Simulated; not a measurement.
Gas-phase electronic energies from the program, PBE0-D4/def2-TZVP geometries. CCSD(T)/CBS is the MP2 limit (def2-TZVPP, def2-QZVPP) plus CCSD(T) − MP2 in def2-TZVPP, frozen cores. This one scheme is used for every species. DFT in def2-TZVPP. B3LYP here is the variant with VWN-RPA as its local correlation; programs differ in this. Each species was taken in one conformer, which may not be the lowest.

Reaction (ligand exchange at the Si–F bond): `CC(F)[SiH2]F` + NH₃ → `CC(F)[SiH2]N` + H–F

```tsv
level	ΔE (kJ/mol)	difference from CCSD(T)/CBS
PBE-D4	80.4	-1.6
r2SCAN-D4	87.8	5.8
PBE0-D4	79.4	-2.6
B3LYP-D4	86.2	4.2
ωB97X-V	85.9	3.9
ωB97M-V	84.9	2.9
B2PLYP	89.1	7.1
PBE	84.2	2.2
r2SCAN	89.0	7.0
PBE0	82.8	0.8
B3LYP	92.1	10.1
HF/def2-TZVPP	97.2	15.2
MP2/def2-TZVPP	80.9	-1.1
SCS-MP2/def2-TZVPP	85.8	3.8
CCSD/def2-TZVPP	84.9	2.9
CCSD(T)/def2-TZVPP	83.2	1.2
HF/def2-QZVPP	98.5	16.5
MP2/def2-QZVPP	80.7	-1.3
SCS-MP2/def2-QZVPP	85.4	3.4
HF/CBS(def2)	98.7	16.7
MP2/CBS(def2)	79.8	-2.2
CCSD/CBS(def2)	83.7	1.7
CCSD(T)/CBS	82.0	0
```

Largest T1 diagnostic among the species: 0.011.

In def2-TZVPP, CCSD(T) changes the Hartree–Fock value by −14.0 kJ/mol (the triples alone add −1.7 kJ/mol) and MP2 changes it by −16.2 kJ/mol. The D4 term adds −5.9 kJ/mol with B3LYP and −3.3 kJ/mol with PBE0; it sums over pairs of atoms, weighted by their polarisabilities, and B3LYP, whose exchange is more repulsive, gets the larger term.

CCSD(T)/CBS has its own doubt, a few kJ/mol and more with outer-core shells, so smaller differences from it don't rank the levels.

Wall-clock times of runs on species here (2 to 13 atoms): B97M-V/def2-TZVPP single point (2 runs), 0.45 to 1.2 s each on 2 threads; r2SCAN-D4/def2-TZVPP single point (4 runs), 0.5 to 6 s each on 2 to 4 threads; CCSD(T)/def2-QZVPP single point (2 runs), 0.75 to 10 s each on 2 threads; CCSD(T)/def2-TZVPP single point (4 runs), 0.25 s to 4.6 min each on 2 to 4 threads. They ran on various AMD EPYC and Arm Neoverse processors (where recorded). Some hosts were shared, and the program was a development build.
